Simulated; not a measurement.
Consider the redistribution: `N[SiH](O)[GaH2]` + `[BH2][GeH]([CH3])[F]` → `[BH2][GeH]([F])[GaH2]` + `C[SiH](N)O`.

Isolated molecules relaxed with PBE0-D4/def2-TZVP; ΔE leaves out vibrations. CCSD(T)/CBS is the MP2 limit (def2-TZVPP, def2-QZVPP) plus CCSD(T) − MP2 in def2-TZVPP, frozen cores. DFT in def2-TZVPP. B3LYP here is the variant with VWN-RPA as its local correlation; programs differ in this. For Ga, Ge outer-core shells are correlated without core-valence functions, which leaves a few kJ/mol of doubt a bond. Scalar relativity is left out up to krypton. One conformer a species, not always the lowest.

```csv
level,ΔE (kJ/mol),difference from CCSD(T)/CBS
PBE-D4,-49.9,-1.9
r2SCAN-D4,-54.8,-6.8
PBE0-D4,-49.5,-1.5
B3LYP-D4,-51.0,-3.0
ωB97X-V,-45.3,2.7
ωB97M-V,-50.7,-2.7
B2PLYP,-49.5,-1.5
PBE,-50.0,-2.0
r2SCAN,-54.8,-6.8
PBE0,-49.6,-1.6
B3LYP,-51.3,-3.3
HF/def2-TZVPP,-47.9,0.1
MP2/def2-TZVPP,-46.7,1.3
SCS-MP2/def2-TZVPP,-44.8,3.2
CCSD/def2-TZVPP,-46.1,1.9
CCSD(T)/def2-TZVPP,-45.9,2.1
HF/def2-QZVPP,-48.7,-0.7
MP2/def2-QZVPP,-48.1,-0.1
SCS-MP2/def2-QZVPP,-45.9,2.1
HF/CBS(def2),-48.8,-0.8
MP2/CBS(def2),-48.7,-0.7
CCSD/CBS(def2),-48.1,-0.1
CCSD(T)/CBS,-48.0,0
```

Largest T1 diagnostic among the species: 0.014.

CCSD(T)/CBS has its own doubt, a few kJ/mol and more with outer-core shells, so smaller differences from it don't rank the levels.

Wall times of runs on species here (9 to 11 atoms): PBE-D4/def2-TZVPP single point (4 runs), 0.85 to 3.1 s each; r2SCAN-D4/def2-TZVPP single point (4 runs), 1.4 to 6 s each; MP2/def2-QZVPP single point (4 runs), 9 to 29 s each; CCSD(T)/def2-TZVPP single point (4 runs), 46 s to 2.5 min each. They ran on 2 to 4 threads of various AMD EPYC and Arm Neoverse processors (where recorded). Some hosts were shared, and the program was a development build.
